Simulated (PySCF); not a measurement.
Someone meant to run DF-MP2/cc-pVDZ (PySCF) on H3AlS2 (SMILES [SH][AlH][SH]), singlet, at a GFN2-xTB geometry (such geometries of metal compounds can be far from the true shape).

The PySCF input:
```python
from pyscf import gto, scf, mp

mol = gto.Mole()
mol.atom = '''
    Al   -0.478742   -0.313917    0.287557
    H    -1.621652   -1.063339    0.974047
    S     1.542903   -0.611876    1.059245
    H     1.080320   -1.447295    1.987968
    S    -0.978387    0.982036   -1.398322
    H    -2.267276    0.668992   -1.275020
'''
mol.basis = 'cc-pvdz'
mol.charge = 0
mol.spin = 0
mol.verbose = 4
mol.build()

mf = scf.RHF(mol)
mf = mf.density_fit(auxbasis='def2-universal-jkfit')
mf.kernel()

pt = mp.MP2(mf, frozen=15)
pt.kernel()
print('E(MP2) = %.10f' % pt.e_corr)
```

Output, abridged:

```
PySCF version 2.14.0

[INPUT] verbose = 4
[INPUT] num. atoms = 6
[INPUT] num. electrons = 48
[INPUT] charge = 0
[INPUT] spin (= nelec alpha-beta = 2S) = 0
[INPUT] symmetry False subgroup None
[INPUT] Mole.unit = angstrom
[INPUT] Symbol           X                Y                Z      unit          X                Y                Z       unit  Magmom
[INPUT]  1 Al    -0.478742000000  -0.313917000000   0.287557000000 AA   -0.904691264327  -0.593217155845   0.543403975202 Bohr   0.0
[INPUT]  2 H     -1.621652000000  -1.063339000000   0.974047000000 AA   -3.064478149353  -2.009419487569   1.840682062454 Bohr   0.0
[INPUT]  3 S      1.542903000000  -0.611876000000   1.059245000000 AA    2.915664106770  -1.156278062194   2.001682948815 Bohr   0.0
[INPUT]  4 H      1.080320000000  -1.447295000000   1.987968000000 AA    2.041508926890  -2.734991171452   3.756715064399 Bohr   0.0
[INPUT]  5 S     -0.978387000000   0.982036000000  -1.398322000000 AA   -1.848883473835   1.855779084463  -2.642445613954 Bohr   0.0
[INPUT]  6 H     -2.267276000000   0.668992000000  -1.275020000000 AA   -4.284530688799   1.264211659525  -2.409438603343 Bohr   0.0

nuclear repulsion = 167.799879691803
number of shells = 24
number of NR pGTOs = 144
number of NR cGTOs = 69
basis = cc-pvdz
ecp = {}

******** <class 'pyscf.df.df_jk.DFRHF'> ********
method = DFRHF
initial guess = minao
damping factor = 0
level_shift factor = 0
DIIS = <class 'pyscf.scf.diis.CDIIS'>
diis_start_cycle = 1
diis_space = 8
diis_damp = 0
SCF conv_tol = 1e-09
SCF conv_tol_grad = None
SCF max_cycles = 50
direct_scf = False
Set gradient conv threshold to 3.16228e-05
Initial guess from minao.
******** <class 'pyscf.df.df.DF'> ********
auxbasis = def2-universal-jkfit
init E= -1038.81790768046
  HOMO = -0.323947084241859  LUMO = 0.0342196760538123  gap/eV = 9.74621
cycle= 1 E= -1038.76917281306  delta_E= 0.0487  |g|= 0.324  |ddm|= 1.82
  HOMO = -0.368563878557026  LUMO = 0.0463095615661211  gap/eV = 11.28928
cycle= 2 E= -1038.81210105721  delta_E= -0.0429  |g|= 0.119  |ddm|= 0.483
  HOMO = -0.382497510441739  LUMO = 0.06715088644316  gap/eV = 12.23556
cycle= 3 E= -1038.81766892998  delta_E= -0.00557  |g|= 0.0294  |ddm|= 0.135
  HOMO = -0.378374874214197  LUMO = 0.0674039494394951  gap/eV = 12.13026
cycle= 4 E= -1038.81828712603  delta_E= -0.000618  |g|= 0.00531  |ddm|= 0.0577
  HOMO = -0.379137086454385  LUMO = 0.0671422319874884  gap/eV = 12.14388
cycle= 5 E= -1038.81830688629  delta_E= -1.98e-05  |g|= 0.00151  |ddm|= 0.0097
  HOMO = -0.379102212977215  LUMO = 0.0670423296726739  gap/eV = 12.14021
cycle= 6 E= -1038.81830861566  delta_E= -1.73e-06  |g|= 0.00035  |ddm|= 0.00295
  HOMO = -0.379087333796013  LUMO = 0.0670865145456307  gap/eV = 12.14101
cycle= 7 E= -1038.81830871157  delta_E= -9.59e-08  |g|= 7.27e-05  |ddm|= 0.000791
  HOMO = -0.379104190701675  LUMO = 0.0670730289453458  gap/eV = 12.14110
cycle= 8 E= -1038.81830871556  delta_E= -4e-09  |g|= 1.74e-05  |ddm|= 0.000159
  HOMO = -0.379101058562713  LUMO = 0.0670742388475429  gap/eV = 12.14105
cycle= 9 E= -1038.81830871581  delta_E= -2.47e-10  |g|= 3.07e-06  |ddm|= 4.53e-05
  HOMO = -0.379101613589382  LUMO = 0.0670739983862321  gap/eV = 12.14106
Extra cycle  E= -1038.81830871582  delta_E= -5.91e-12  |g|= 1.39e-06  |ddm|= 7.29e-06
converged SCF energy = -1038.81830871582

******** <class 'pyscf.mp.dfmp2.DFRMP2'> ********
nocc = 9, nmo = 54
frozen orbitals 15
E(DFRMP2) = -1039.14802373263  E_corr = -0.329715016810884
E(SCS-DFRMP2) = -1039.14759858981  E_corr = -0.329289873995093
E_corr(same-spin) = -0.0765786302053476
E_corr(oppo-spin) = -0.253136386605536
E(MP2) = -0.3297150168
```

Q: Find the mistake and give the fix.

A: pt.e_corr was printed as the total energy. The run ends without an error and prints the correlation energy, -0.32972 Eh, under the name of the total, which is -1039.14802 Eh. Mend: pt.e_tot.
```diff
 pt.kernel()
-print('E(MP2) = %.10f' % pt.e_corr)
+print('E(MP2) = %.10f' % pt.e_tot)
```
